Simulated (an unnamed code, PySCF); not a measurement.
Si(H)(I)(Me)2 (C₂H₇ISi), SMILES C[SiH](C)I.

Geometry optimised at B3LYP-D3(BJ)/def2-SVP. The def2 effective core potentials stand for the cores of I; spin–orbit coupling is left out.

Vertical ionisation energy (IE) and electron affinity (EA) in eV. Rows of orbital energies are one-electron estimates. Where ΔSCF, EOM or ADC give a negative EA the extra electron is unbound and the value depends on the basis.

```
level                                                                             IE          EA
------------------------------------------------------------------------  ----------  ----------
−ε(HOMO), −ε(LUMO), HF/def2-TZVP (PySCF)                                  (withheld)  (withheld)
−ε(HOMO), −ε(LUMO), PBE/def2-TZVP (PySCF)                                       6.24        1.06
ΔSCF, CAM-B3LYP/def2-SVPD (unnamed code), final states of multiplicity 2 and 2        9.57       -1.09
ΔSCF, PBE/def2-SVPD (unnamed code), final states of multiplicity 2 and 2              9.25       -0.81
```

Fill in the missing entries. (An estimate is asked for; the answer gives what the named calculation found.)


- −ε(HOMO), −ε(LUMO), HF/def2-TZVP (PySCF), IE: 9.87
- −ε(HOMO), −ε(LUMO), HF/def2-TZVP (PySCF), EA: -3.07

What vertical singlet–triplet gap does ΔSCF give with CAM-B3LYP/def2-SVPD (unnamed code) and with PBE/def2-SVPD (unnamed code)? (An estimate is asked for; the answer gives what the named calculation found.)

5.53 and 5.18 eV (triplet above singlet where positive).
